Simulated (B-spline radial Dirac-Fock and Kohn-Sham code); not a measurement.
Fm⁵⁺: non-radiative channels of the 2p3/2 vacancy

System: the Fm⁵⁺ ion, 1s2 2s2 2p6 3s2 3p6 3d10 4s2 4p6 4d10 4f14 5s2 5p6 5d10 5f9 6s2 6p6.

Input file task.json (cfg lists n, l and occupation; rrms is the nuclear radius in fm):

```json
{"items": [{
  "Z": 100,
  "q": 5,
  "cfg": [[1, 0, 2], [2, 0, 2], [2, 1, 6], [3, 0, 2], [3, 1, 6], [3, 2, 10], [4, 0, 2], [4, 1, 6], [4, 2, 10], [4, 3, 14], [5, 0, 2], [5, 1, 6], [5, 2, 10], [5, 3, 9], [6, 0, 2], [6, 1, 6]],
  "A": 257,
  "rrms": 5.8852,
  "do": ["binding", "quiet", "decay"],
  "holes": ["K", "L1", "L2", "L3", "M1", "M2", "M3", "M4", "M5", "N1", "N2", "N3", "N4", "N5", "N6", "N7"]
}]}
```

Launch: `python xray_run.py task.json out`

Method: independent-particle radiative and Coulomb Auger rates from relativistic LDA hole-state orbitals, with Dirac-Fock energies. Computed with an atomic code on a B-spline grid. Kinetic energies are configuration averages from the vacuum level; the two-hole energies are estimated from single-hole states.

| transition | kinetic energy (eV) | width (meV) | share (%) |
| --- | --- | --- | --- |
| L3-M1M3 | 8068.1 | 161 | 3.2 |
| L3-M2M3 | 8483.1 | 277 | 5.5 |
| L3-M1M5 | 8971.5 | 63.3 | 1.3 |
| L3-M2M5 | 9393.4 | 85.5 | 1.7 |
| L3-M3M3 | 9859.1 | 291 | 5.8 |
| L3-M3M4 | 10512.0 | 333 | 6.6 |
| L3-M3M5 | 10780.3 | 403 | 8.0 |
| L3-M4M4 | 11160.1 | 44.7 | 0.9 |
| L3-M4M5 | 11421.1 | 872 | 17.3 |
| L3-M5M5 | 11686.2 | 534 | 10.6 |
| L3-M2N3 | 12563.4 | 48.9 | 1.0 |
| L3-M3N1 | 13354.9 | 44.0 | 0.9 |
| L3-M3N2 | 13552.7 | 68.2 | 1.4 |
| L3-M3N3 | 13935.9 | 126 | 2.5 |
| L3-M3N4 | 14245.7 | 80.2 | 1.6 |
| L3-M3N5 | 14314.3 | 95.4 | 1.9 |
| L3-M4N3 | 14594.0 | 53.5 | 1.1 |
| L3-M5N3 | 14855.0 | 73.1 | 1.4 |
| L3-M4N5 | 14973.1 | 146 | 2.9 |
| L3-M5N4 | 15165.4 | 178 | 3.5 |
| L3-M5N5 | 15235.2 | 207 | 4.1 |
| L3-M5N6 | 15645.5 | 55.8 | 1.1 |
| L3-M5N7 | 15666.3 | 47.1 | 0.9 |
| L3-M5O5 | 16130.4 | 43.9 | 0.9 |

The listed channels hold 86 % of the non-radiative rate. Summed by principal shells, of 5.05 eV in all: LMM 61.5 %, LMN 27.8 %, LMO 5.9 %, LNN 2.9 %, LNO 1.2 %, LMP 0.5 %.
